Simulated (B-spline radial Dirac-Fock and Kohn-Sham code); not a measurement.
## Total and shell-resolved photoionisation of Db⁺

System: dubnium as Db⁺ in the configuration [Rn] 5f14 6d2 7s2 (predicted ground configuration).

Input file task.json (cfg lists n, l and occupation; rrms is the nuclear radius in fm):

```json
{"items": [{
  "Z": 105,
  "q": 1,
  "cfg": [[1, 0, 2], [2, 0, 2], [2, 1, 6], [3, 0, 2], [3, 1, 6], [3, 2, 10], [4, 0, 2], [4, 1, 6], [4, 2, 10], [4, 3, 14], [5, 0, 2], [5, 1, 6], [5, 2, 10], [5, 3, 14], [6, 0, 2], [6, 1, 6], [6, 2, 2], [7, 0, 2]],
  "A": 268,
  "rrms": 5.9599,
  "do": ["binding", "quiet", "photo", "scan"],
  "hv": [52.1, 58.4, 60, 156.0, 200, 400, 2140.0, 2860.0, 2984.4, 3030.0, 6020.0, 9251.7, 30600.0, 100000, 150000, 200000]
}]}
```

Run with: `python xray_run.py task.json out`

Level of theory: independent-particle photoionisation in a Dirac-Hartree-Slater potential with a Latter tail, all multipoles, thresholds from Dirac-Fock ΔSCF; a radial B-spline solver.

Computed thresholds (eV): K 160740.3, L1 31900.8, L2 30882.2, L3 23406.5, M1 8471.9, M2 8003.1, M3 6209.5, M4 5496.2, M5 5169.3, N1 2371.4, N2 2150.2, N3 1648.9, N4 1305.6, N5 1219.4, N6 766.4, N7 742.5, O1 589.2, O2 493.6, O3 360.7, O4 220.3, O5 200.6, O6 39.62, O7 36.38, P1 103.4, P2 70.55, P3 46.69, P4 14.68, P5 13.74, Q1 14.96.

```
photon energy (eV)  total (b)  K (%)  L (%)  M (%)  N (%)  O (%)  P (%)  Q (%)
              52.1  8.263e+06      –      –      –      –   42.6   56.2    1.2
              58.4  8.962e+06      –      –      –      –   61.9   37.3    0.9
                60  9.322e+06      –      –      –      –   66.2   33.0    0.8
               156  1.265e+07      –      –      –      –   95.3    4.6    0.1
               200  3.078e+06      –      –      –      –   89.4   10.3    0.2
               400     975100      –      –      –      –   90.7    9.0    0.3
              2140  1.084e+06      –      –      –   83.2   16.0    0.8    0.0
              2860     590400      –      –      –   82.7   16.4    0.9    0.0
            2984.4     536600      –      –      –   82.6   16.4    0.9    0.0
              3030     518600      –      –      –   82.6   16.5    0.9    0.0
              6020     313400      –      –   66.8   26.7    6.0    0.5    0.0
            9251.7     136100      –      –   73.4   21.1    5.0    0.5    0.0
             30600      14410      –   54.6   33.2    9.4    2.5    0.4    0.0
            100000       1157      –   74.4   18.6    5.3    1.4    0.3    0.0
            150000      400.0      –   74.5   18.5    5.3    1.5    0.3    0.0
            200000      701.5   73.0   20.1    5.0    1.4    0.4    0.1    0.0
```
